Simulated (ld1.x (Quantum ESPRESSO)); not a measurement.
## PBE TM dataset for cobalt, scalar-relativistic all-electron reference.

```json
{
  "Element": "cobalt (Co)",
  "Generator": "ld1.x (Quantum ESPRESSO) 7.5",
  "Type": "norm-conserving Troullier–Martins (Kleinman–Bylander form)",
  "Functional": "PBE",
  "Relativity": "scalar-relativistic",
  "Frozen core": "[Ne]",
  "Valence charge": "17",
  "Reference configuration": "3s2 3p6 3d7 4s2 4p0",
  "Partial waves": "3s (bound): rc 1.05 bohr; 3p (bound): rc 1.15 bohr; 3d (bound): rc 1.35 bohr",
  "Local potential": "all-electron potential smoothed inside 1.10 bohr (lloc = -1)",
  "Core correction": "none"
}
```

Occupied shells without a wave of their own: 4s. They enter only through the test configuration that unscreens the potential.

All-electron outer shells of the reference configuration (PBE, scalar-relativistic, ld1.x):

```
shell  level (eV)  outermost node (bohr)  outermost maximum (bohr)
   2s     -899.00                   0.08                      0.21
   2p     -769.94                      –                      0.17
   3s     -102.40                   0.31                      0.66
   3p      -65.64                   0.28                      0.68
   3d       -8.20                      –                      0.66
   4s       -5.47                   0.96                      2.32
   4p       -1.28                   1.05                      3.25
```

What the tests gave:

```
Cutoffs needed           : 140 Ry and 230 Ry (the cutoffs (Ry, on a coarse ladder) from which the occupation-weighted sum of valence levels, in a spherical-Bessel basis at the reference potential, stays within 10 and 1 mRy of its value at 400 Ry)
Ghost test               : no extra level below or beside the all-electron valence levels (s, p, d, f tested) (spherical-Bessel basis up to 400 Ry, 20 bohr box)
Largest excitation error : -115 meV (all-electron minus pseudo) for 3s2 3p6 3d6 4s0 4p0, out of 7 test configurations
```

Generation and tests took about 1.1 s on one core of a shared server CPU.
